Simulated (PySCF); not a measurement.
Electron correlation in Po⁻ (polonium, charge -1)

[Xe] 4f14 5d10 6s2 6p5, 2P determinant. All numbers are calculated (PySCF 2.14, scalar relativity through the core potential, in aug-cc-pwCVDZ-PP with ECP60MDF (6s5p4d1f, 48 functions)). Frozen: 5s2 5p6 5d10; 7 electrons correlated.

```json
{"level": "CCSD", "correlation energy (mhartree)": "-96.15"}
{"level": "(T)", "correlation energy (mhartree)": "-2.70"}
{"level": "CCSD(T)", "correlation energy (mhartree)": "-98.85"}
{"level": "CCSDT", "correlation energy (mhartree)": "-99.26"}
```

Diagnostics: T1 = 0.012, D1 = 0.0207, largest double amplitude 0.034.

Problem. Is a single reference adequate?

Solution. Yes, within this model without spin-orbit coupling: T1 lies below 0.03 and no double amplitude reaches 0.07.
